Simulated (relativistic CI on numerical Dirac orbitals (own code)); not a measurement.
Line list: Electric-dipole lines, Cm LXXXVI

Computed by Dirac-Coulomb-Breit CI, separate exchange-only KLI orbitals for each configuration, QED by a radiative potential, unscaled Slater integrals (own radial code, finite nucleus).

Configuration list (outside the closed core [Ne]): 3s, 3p, 3d, 4s, 4p, 4d, 4f, 5s, 5p, 5d, 5f, 5g, 6s, 6p, 6d, 7s, 7p. Levels of other configurations are missing.

```csv
λ vac (Å),Lower,Upper,A (s⁻¹),gf,Branching (%)
1.3586,3p 2P°_1/2 [2],5d 2D_3/2 [16],1.60e+14,1.77e-01,62.2
1.5795,3p 2P°_3/2 [3],5d 2D_5/2 [17],1.97e+14,4.43e-01,71.1
1.6280,3d 2D_3/2 [4],5f 2F°_5/2 [18],2.69e+14,6.42e-01,62.5
1.6836,3d 2D_5/2 [5],5f 2F°_7/2 [19],2.65e+14,9.01e-01,65.2
1.8380,3p 2P°_1/2 [2],4d 2D_3/2 [9],2.60e+14,5.26e-01,77.0
1.9535,3s 2S_1/2 [1],4p 2P°_1/2 [7],2.36e+14,2.70e-01,75.9
2.2431,3p 2P°_3/2 [3],4d 2D_5/2 [10],3.77e+14,1.71e+00,99.1
2.2931,3p 2P°_3/2 [3],4d 2D_3/2 [9],6.91e+13,2.18e-01,20.5
2.3317,3d 2D_3/2 [4],4f 2F°_5/2 [11],7.58e+14,3.71e+00,93.1
2.4350,3d 2D_5/2 [5],4f 2F°_7/2 [12],7.70e+14,5.48e+00,99.5
2.4608,3d 2D_5/2 [5],4f 2F°_5/2 [11],5.05e+13,2.75e-01,6.2
2.6599,3p 2P°_3/2 [3],4s 2S_1/2 [6],2.06e+14,4.37e-01,78.1
3.2612,4p 2P°_3/2 [8],6d 2D_5/2 [26],4.68e+13,4.47e-01,25.0
4.0975,4p 2P°_1/2 [7],5d 2D_3/2 [16],4.03e+13,4.06e-01,15.7
4.4215,4s 2S_1/2 [6],5p 2P°_1/2 [14],5.11e+13,3.00e-01,21.0
4.8810,4p 2P°_3/2 [8],5d 2D_5/2 [17],7.41e+13,1.59e+00,26.7
5.0267,4d 2D_3/2 [9],5f 2F°_5/2 [18],1.33e+14,3.03e+00,31.0
5.2238,4d 2D_5/2 [10],5f 2F°_7/2 [19],1.41e+14,4.61e+00,34.6
5.3234,4f 2F°_5/2 [11],5g 2G_7/2 [20],2.30e+14,7.81e+00,94.5
5.4098,4f 2F°_7/2 [12],5g 2G_9/2 [21],2.33e+14,1.02e+01,97.9
5.8868,4p 2P°_3/2 [8],5s 2S_1/2 [13],6.66e+13,6.92e-01,32.6
6.0229,4d 2D_3/2 [9],5p 2P°_1/2 [14],3.48e+13,3.79e-01,14.3
7.7670,3p 2P°_1/2 [2],3d 2D_3/2 [4],1.75e+13,6.35e-01,99.9
7.8219,3s 2S_1/2 [1],3p 2P°_3/2 [3],2.39e+13,8.76e-01,100.0
9.0415,5p 2P°_3/2 [15],6d 2D_5/2 [26],2.12e+13,1.56e+00,11.3
10.342,5d 2D_5/2 [17],6p 2P°_3/2 [24],8.13e+12,5.21e-01,10.2
11.031,5p 2P°_3/2 [15],6s 2S_1/2 [22],2.60e+13,9.50e-01,18.3
11.225,5d 2D_3/2 [16],6p 2P°_1/2 [23],1.62e+13,6.10e-01,9.5
17.206,6d 2D_5/2 [26],7p 2P°_3/2 [29],4.18e+12,7.42e-01,7.2
18.544,6p 2P°_3/2 [24],7s 2S_1/2 [27],1.18e+13,1.21e+00,11.8
18.807,6d 2D_3/2 [25],7p 2P°_1/2 [28],7.94e+12,8.42e-01,6.9
19.129,4s 2S_1/2 [6],4p 2P°_3/2 [8],5.66e+12,1.24e+00,4.6
19.216,4p 2P°_1/2 [7],4d 2D_3/2 [9],4.96e+12,1.10e+00,1.5
23.105,3p 2P°_3/2 [3],3d 2D_5/2 [5],8.50e+11,4.08e-01,98.9
38.222,5s 2S_1/2 [13],5p 2P°_3/2 [15],1.82e+12,1.60e+00,1.7
38.494,5p 2P°_1/2 [14],5d 2D_3/2 [16],1.70e+12,1.51e+00,0.7
56.880,4p 2P°_3/2 [8],4d 2D_5/2 [10],2.44e+11,7.10e-01,0.1
67.173,6s 2S_1/2 [22],6p 2P°_3/2 [24],7.17e+11,1.94e+00,0.9
67.681,6p 2P°_1/2 [23],6d 2D_3/2 [25],6.87e+11,1.89e+00,0.4
73.741,4d 2D_3/2 [9],4f 2F°_5/2 [11],6.77e+10,3.31e-01,0.0
108.05,7s 2S_1/2 [27],7p 2P°_3/2 [29],3.25e+11,2.28e+00,0.6
113.08,5p 2P°_3/2 [15],5d 2D_5/2 [17],8.55e+10,9.83e-01,0.0
144.38,5d 2D_3/2 [16],5f 2F°_5/2 [18],3.21e+10,6.03e-01,0.0
197.56,6p 2P°_3/2 [24],6d 2D_5/2 [26],3.53e+10,1.24e+00,0.0
241.85,5d 2D_5/2 [17],5f 2F°_7/2 [19],7.38e+09,5.17e-01,0.0
```

Terms are leading LS components. Brackets give the number of a level in order of energy, since labels repeat. The list gives strong lines, with weight on those to low levels, without lines whose two gauges differ by over a factor of 2.5. Levels whose partners in the same complex of configurations lie outside the list can be far off, and so can their lines. Rates are taken at the computed energies, electric ones in the length gauge.

At this charge energies of transitions that change n are usually good to better than 1 %, and those within a shell (Δn = 0) to a few per cent.

Timing: the run behind this needed 1 s on one thread (processor not recorded).
